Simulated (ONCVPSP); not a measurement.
## Cutoff test, Zn (Z = 30), ONCV

ONCVPSP 4.0.1 input, shortened (lines: element, Z, core and valence counts, functional; n l f; lmax; l rc ep ncon nbas qcut; lloc lpopt rc5 dvloc0; l nproj debl; icmod fcfact rcfact), revPBE, non-relativistic:

```
  Zn 30.00    3    5  -102130      upf
    1    0    2.00
    2    0    2.00
    2    1    6.00
    3    0    2.00
    3    1    6.00
    3    2   10.00
    4    0    1.50
    4    1    0.50
    3
    0    1.20    0.00    4    9   11.00
    1    1.15    0.00    4    8   12.80
    2    1.50    0.00    5   10   11.40
    3    1.50    0.08    3    7    6.90
    4    3    0.90    4.00
    0    2    3.90
    1    2    2.40
    2    2    1.40
    3    2    1.10
    1    0.55    0.00
```

Q: For each optimised wave give the share of its norm inside rc, the residual kinetic energy above qcut (Ha) and the cutoffs (Ha) for errors of 10, 1, 0.1 and 0.01 mHa per electron.

A:

| wave | norm inside rc | residual KE | 10 mHa | 1 mHa | 0.1 mHa | 0.01 mHa |
| --- | --- | --- | --- | --- | --- | --- |
| 3s | 0.957 | 5.3e-07 | 26.2 | 38.6 | 46.9 | 53.2 |
| 4s | 0.041 | 5.0e-07 | 10.2 | 32.3 | 43.8 | 51.8 |
| 3p | 0.917 | 7.1e-08 | 40.0 | 51.0 | 60.5 | 68.0 |
| 4p | 0.012 | 1.8e-09 | 21.5 | 34.2 | 45.5 | 56.0 |
| 3d | 0.881 | 5.6e-06 | 45.1 | 52.4 | 58.1 | 64.0 |
| d projector 2 | 0.118 | 8.5e-06 | 42.7 | 51.7 | 58.5 | 64.8 |
| f projector 1 | 0.000 | 9.9e-10 | 0.2 | 0.3 | 0.5 | 1.4 |
| f projector 2 | 0.013 | 1.5e-05 | 4.2 | 11.2 | 18.7 | 24.9 |

The occupied waves need 52 Ha and 60 Ha for 1 and 0.1 mHa. Rows with under 1 % of the norm inside rc give no meaningful cutoff. 1 of 4 tests not solved or not reliable.

Time and hardware: the ONCVPSP run behind this took 4.4 s of wall time on one thread (processor not recorded).
